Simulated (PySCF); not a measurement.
**C7H7O2: g tensor and hyperfine couplings**

Compound: C₇H₇O₂ (doublet state).
Structure used (GFN2-xTB), in Å, numbered top down from 1:
```xyz
16
C7H7O2 angstrom
C      0.491    2.564    0.777
C      0.187    1.288    0.547
C     -0.722    0.259    0.368
C     -2.019   -0.210    0.234
C     -2.319   -1.491   -0.088
C      0.714   -0.074    0.245
O      1.232   -0.319   -1.069
C      2.267   -1.121   -1.181
O      2.844   -1.696   -0.303
H     -0.277    3.289    0.989
H      1.511    2.907    0.764
H     -2.815    0.505    0.408
H     -1.542   -2.216   -0.261
H     -3.337   -1.823   -0.187
H      1.243   -0.658    0.993
H      2.536   -1.195   -2.249
```

The hyperfine couplings belong to this conformer and change with its torsions.

As a line formula: `[CH2]C1=C(C=C)[C@H]1OC=O` [radical].

Theory: PySCF 2.14.0, UKS B3LYP, pcH-1 on C H O, non-relativistic, mean-field spin-orbit, GIAO. One conformer (not necessarily the lowest) at the GFN2-xTB geometry, without solvent, vibrations or thermal averaging. A GFN2-xTB geometry isn't a minimum of the functional, and hyperfine couplings can be far from their values at a DFT geometry. The SCF solution wasn't tested for stability. ⟨S²⟩ is 0.790 where a pure state has 0.75.

```
g1, g2, g3                      : 2.00218, 2.00276, 2.00287
g_iso                           : 2.00260
Form of g                       : rhombic: the two nearest values differ by 16 % of g3 − g1
⟨S²⟩                            : 0.7901 (exact 0.7500)
α and β electrons               : 33, 32
HOMO–LUMO gap, α and β orbitals : 4.79, 4.35 eV
Total energy                    : -421.30099 Eh
Basis functions                 : 295
```

Hyperfine couplings atom by atom, in MHz; T1 to T3 are the principal values of the dipolar part:

```csv
atom,isotope,a_iso,T1,T2,T3,Mulliken spin population
C1,13C,39.5,-38.0,-37.2,75.2,0.51
C2,13C,-42.4,-25.6,7.7,17.9,-0.21
C3,13C,55.4,-43.4,-39.1,82.6,0.49
C4,13C,-37.1,-25.2,10.4,14.8,-0.21
C5,13C,39.3,-36.5,-35.1,71.7,0.48
C6,13C,-7.5,-1.6,-1.0,2.6,-0.02
O7,17O,-8.9,-5.1,2.3,2.9,0.01
C8,13C,-1.0,-0.4,-0.3,0.6,0.00
O9,17O,-0.6,-2.2,0.8,1.5,0.00
H10,1H,-30.1,-16.8,-0.9,17.8,-0.02
H11,1H,-31.5,-17.9,-0.6,18.5,-0.02
H12,1H,10.5,-3.9,-2.3,6.2,0.01
H13,1H,-28.7,-14.8,-1.5,16.3,-0.02
H14,1H,-30.0,-17.7,-0.5,18.2,-0.02
H15,1H,31.1,-1.8,-1.7,3.5,0.01
H16,1H,5.1,-0.6,-0.5,1.1,0.00
```

The largest Mulliken spin populations are on C1 (+0.51), C3 (+0.49), C5 (+0.48) and C4 (-0.21). Three atoms exceed +0.15. The positive populations add up to 1.52 and the negative ones to -0.52, together 2S = 1. The angles at C1 add up to 360.0°, so it is planar.

The SMILES `[CH2]C1=C(C=C)[C@H]1OC=O` draws the unpaired electron on C1, whose computed spin population is only +0.51.

Axes: g2 points within 4° of the C1–H10 bond and g3 points within 7° of the C2–C3 bond.

Under fast tumbling the dipolar parts average out, and these isotropic splittings remain (the largest six): 1 × 1H (H11, I = 1/2, 2 lines) with 1.13 mT, 1 × 1H (H15, I = 1/2, 2 lines) with 1.11 mT, 1 × 1H (H10, I = 1/2, 2 lines) with 1.07 mT, 1 × 1H (H14, I = 1/2, 2 lines) with 1.07 mT, 1 × 1H (H13, I = 1/2, 2 lines) with 1.03 mT and 1 × 1H (H12, I = 1/2, 2 lines) with 0.37 mT.

H10 and H11 aren't averaged: C1 is flat or nearly so (angle sum 360°), and its turn about the short C1–C2 bond (1.33 Å) is taken as slow.

The 13C coupling of C3 (55.4 MHz) shows only in satellite lines or after enrichment, since that isotope makes up about 1.07 % of natural carbon.

The 17O coupling of O7 (-8.9 MHz) shows only in satellite lines or after enrichment, since that isotope makes up about 0.038 % of natural oxygen.

The PySCF run behind this (16 atoms in its input) took 88 s of wall time on one thread of Arm Neoverse V1, with a peak memory of 1.1 GiB. The host was shared, so the time is rough.
